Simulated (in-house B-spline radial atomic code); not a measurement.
Orbital energies and mean radii along the 94-electron series, configuration 1s2 2s2 2p6 3s2 3p6 3d10 4s2 4p6 4d10 4f14 5s2 5p6 5d10 5f5/2(6) 5f7/2(2) 6s2 6p6. The effective charge is n√(-2ε), a non-relativistic measure. Computed with an all-electron radial atomic-structure program (B-spline basis): Dirac-Hartree-Fock, jj configuration that fills j = l - 1/2 first, finite nuclei.

| ion | Z | energy of 5f7/2 (Eh) | mean radius of 5f7/2 (bohr) | energy of 6s1/2 (Eh) | mean radius of 6s1/2 (bohr) | effective charge of 5f7/2 |
| --- | --- | --- | --- | --- | --- | --- |
| Cm2+ | 96 | -0.77482 | 1.2899 | -2.8087 | 1.386 | 6.2242 |
| Bk3+ | 97 | -1.3588 | 1.1713 | -3.4166 | 1.3385 | 8.2427 |
| Cf4+ | 98 | -2.0152 | 1.0892 | -4.0882 | 1.2921 | 10.038 |
| Es5+ | 99 | -2.7352 | 1.0253 | -4.8142 | 1.248 | 11.694 |
| Fm6+ | 100 | -3.5138 | 0.97284 | -5.5902 | 1.2064 | 13.255 |
| Md7+ | 101 | -4.3474 | 0.92816 | -6.4137 | 1.1673 | 14.744 |
| No8+ | 102 | -5.2337 | 0.88925 | -7.2832 | 1.1306 | 16.177 |
| Lr9+ | 103 | -6.1706 | 0.85479 | -8.1974 | 1.0961 | 17.565 |
| Rf10+ | 104 | -7.1566 | 0.82389 | -9.1561 | 1.0636 | 18.916 |
| Db11+ | 105 | -8.1906 | 0.79589 | -10.159 | 1.033 | 20.237 |
| Sg12+ | 106 | -9.2715 | 0.77033 | -11.205 | 1.004 | 21.531 |
| Bh13+ | 107 | -10.398 | 0.74683 | -12.296 | 0.97656 | 22.802 |
| Hs14+ | 108 | -11.571 | 0.72511 | -13.43 | 0.95053 | 24.053 |

**Question.** How does the screening of 5f7/2 change?

**Answer.** Z less the effective charge goes from 89.78 at Z = 96 to 83.95 at Z = 108.

Run times: 13 timed runs behind this took 1.1 to 2 s of wall time each (median 1.6 s), on one thread (processor not recorded).
